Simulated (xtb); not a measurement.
The xtb input:
```
$ xtb mol.xyz --gfn 2 --chrg -1 --opt vtight --json

# file mol.xyz
3

O      1.01633481    -0.24883543     0.02994603
O     -0.22651887     0.52866054    -0.00617709
H     -0.86180209    -0.23382516     0.03886219
```

What does this run give for the total energy at the end of the optimisation, HOMO-LUMO gap?


The total energy at the end of the optimisation is -8.7093 Eh and the HOMO-LUMO gap comes out as 6.54 eV.
